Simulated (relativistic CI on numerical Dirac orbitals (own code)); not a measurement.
Calculated at this level of theory: Dirac-Coulomb-Breit CI, KLI orbitals optimised for each configuration, QED by a radiative potential, unscaled Slater integrals (own radial code, finite nucleus).

CI space (outside the closed core 1s2): 2s²2p⁴, 2s2p⁵, 2p⁶, 2s²2p³3s, 2s²2p³3p, 2s²2p³3d, 2p⁵3s, 2s2p⁴3s, 2p⁵3p, 2p⁵3d, 2s²2p³4s, 2s2p⁴3p, 2s²2p³4p, 2s²2p²3s², 2s²2p³4d, 2s²2p³4f, 2s2p⁴3d, 2s²2p²3s3p, 2s²2p³5s, 2s²2p²3s3d, 2s²2p³5p, 2s²2p²3p², 2s²2p³5d, 2s²2p³5f, 2s²2p³5g, 2s²2p²3p3d, 2s²2p²3d², 2s2p³3s², 2s2p⁴4s, 2s2p⁴4p, 2s2p³3s3p, 2s2p⁴4d, 2s2p⁴4f, 2s2p³3s3d, 2s2p³3p², 2s2p³3p3d. Levels of other configurations are missing.

At this charge energies of transitions that change n are usually good to better than 1 %, and those within a shell (Δn = 0) to a few per cent.

Outline of the computed level scheme of Cn CV. Lowest level of each configuration: 2s²2p⁴ ³P2 at 0.0 eV; 2s2p⁵ ³P°2 at 11858.5 eV; 2s²2p³3s ³P°2 at 18743.3 eV; 2s²2p³3p ³D2 at 18968.9 eV; 2s²2p³3d ³D°2 at 22383.5 eV; 2p⁶ ¹S0 at 23963.8 eV; 2s²2p³4s ³P°2 at 28677.5 eV; 2s²2p³4p ³D2 at 28766.7 eV; 2s²2p³4d ³D°2 at 30158.1 eV.

Some strong electric-dipole decays among the lowest 45 levels: 2s²2p³3d ³D°3 → 2s²2p⁴ ³P2 (1.3e+16 s⁻¹); 2s²2p³3d ¹P°1 → 2s²2p⁴ ¹S0 (8.0e+15 s⁻¹); 2s²2p³3d ³D°2 → 2s²2p⁴ ³P2 (5.7e+15 s⁻¹); 2p⁶ ¹S0 → 2s2p⁵ ¹P°1 (3.8e+15 s⁻¹); 2s²2p³3s ¹D°2 → 2s²2p⁴ ¹D2 (1.9e+15 s⁻¹); 2s2p⁵ ³P°0 → 2s²2p⁴ ³P1 (1.9e+15 s⁻¹); 2s²2p³3s ³S°1 → 2s²2p⁴ ³P1 (1.8e+15 s⁻¹); 2s²2p³3s ¹P°1 → 2s²2p⁴ ³P2 (1.8e+15 s⁻¹).

LS names give the leading component of a level, which can be under half, so a name can repeat, a term be missing and a line seem to break the LS rules.

The calculation behind this took 4.5 s of wall time on one thread (processor not recorded).
